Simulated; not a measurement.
**Ligand exchange: C3H7ClMg + GeH2(GeH3)(OH) → C3H8MgO + GeH2(GeH3)Cl**

Species: C3H7ClMg `C[CH](C)[Mg][Cl]`, singlet; GeH2(GeH3)(OH), singlet; C3H8MgO `C[CH](C)[Mg][OH]`, singlet; GeH2(GeH3)Cl, singlet. The partners trade Cl for OH: Mg–Cl and Ge–OH bonds give way to Mg–OH and Ge–Cl.

Shapes, held fixed at every level: PBE0-D4/def2-TZVP. Flexible molecules stand in one conformer, not always the lowest. Programs: an electronic-structure code. The zero-point and thermal change to 298 K, harmonic and unscaled (PBE0-D4/def2-TZVP), is -2.1 kJ/mol.

Problem. Estimate ΔH(298 K) of this reaction.

Solution. The highest level, CCSD(T)/def2-TZVPP, gives ΔH(298 K) = +29.6 kJ/mol; the levels span +25.7 to +39.1. The column of differences is taken from that level and isn't an error. No measured value is set beside it here. Relativity is left out for Ge. Outer-core shells of Ge, Mg are correlated, in sets that cover them unevenly. Core time is wall time times threads, on shared x86 and Arm servers, and rough.

```json
{"level": "HF/def2-TZVPP", "kind": "Hartree–Fock", "ΔH(298 K) (kJ/mol)": "+39.1", "less CCSD(T)/def2-TZVPP": "+9.5", "core time (sum over the molecules)": "–"}
{"level": "SPW92/def2-TZVPP", "kind": "LDA", "ΔH(298 K) (kJ/mol)": "+25.7", "less CCSD(T)/def2-TZVPP": "-3.9", "core time (sum over the molecules)": "21 s"}
{"level": "PBE-D4/def2-TZVPP", "kind": "GGA", "ΔH(298 K) (kJ/mol)": "+26.7", "less CCSD(T)/def2-TZVPP": "-2.9", "core time (sum over the molecules)": "36 s"}
{"level": "B3LYP-D4/def2-TZVPP", "kind": "global hybrid", "ΔH(298 K) (kJ/mol)": "+25.9", "less CCSD(T)/def2-TZVPP": "-3.7", "core time (sum over the molecules)": "67 s"}
{"level": "r2SCAN0-D4/def2-TZVPP", "kind": "global hybrid", "ΔH(298 K) (kJ/mol)": "+30.1", "less CCSD(T)/def2-TZVPP": "+0.5", "core time (sum over the molecules)": "75 s"}
{"level": "wB97X-V/def2-TZVPP", "kind": "range-separated hybrid", "ΔH(298 K) (kJ/mol)": "+29.1", "less CCSD(T)/def2-TZVPP": "-0.5", "core time (sum over the molecules)": "2 min"}
{"level": "CCSD(T)/def2-TZVPP", "kind": "coupled cluster or CI", "ΔH(298 K) (kJ/mol)": "+29.6", "less CCSD(T)/def2-TZVPP": "0.0", "core time (sum over the molecules)": "46 min"}
```

Time and hardware: 28 timed runs behind this (inputs of 8 to 13 atoms) took 0.95 s to 4 min of wall time each (median 4.7 s), on 4 threads of Arm Neoverse V1 or Arm Neoverse V2 (where recorded). Of these: PBE-D4/def2-TZVPP single point (4 runs), 2 to 2.4 s each; B3LYP-D4/def2-TZVPP single point (4 runs), 4.1 to 4.3 s each; r2SCAN0-D4/def2-TZVPP single point (4 runs), 4.5 to 5 s each; wB97X-V/def2-TZVPP single point (4 runs), 7 to 8 s each; PBE0-D4/def2-TZVP vibrational analysis (4 runs), 91 s to 3.1 min each; CCSD(T)/def2-TZVPP single point (4 runs), 96 s to 4 min each. The times give a sense of scale, and aren't a controlled comparison. Some hosts were shared, and the program was a development build.
